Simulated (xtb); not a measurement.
xtb input:

```bash
xtb mol.xyz --gfn 1 --sp --chrg 0 --uhf 1
```
mol.xyz:
```
10

N     -2.35339741    -0.58361011     0.00878745
C     -0.98976829    -0.30084729     0.01305128
C      0.00905815    -1.20514850    -0.43058195
C      1.28369446    -0.78751518    -0.43846522
S      1.32231471     0.85188550     0.13411514
C     -0.39169977     0.88423868     0.36232418
H     -2.56795866    -1.56264298     0.12017309
H     -2.90316791    -0.00990545     0.62924298
H      2.18753684    -1.29455172    -0.72878329
H     -0.86737128     1.77783670     0.73404324
```

Question: What final total energy does it print?

Answer: -17.38997 Eh (GFN1-xTB).
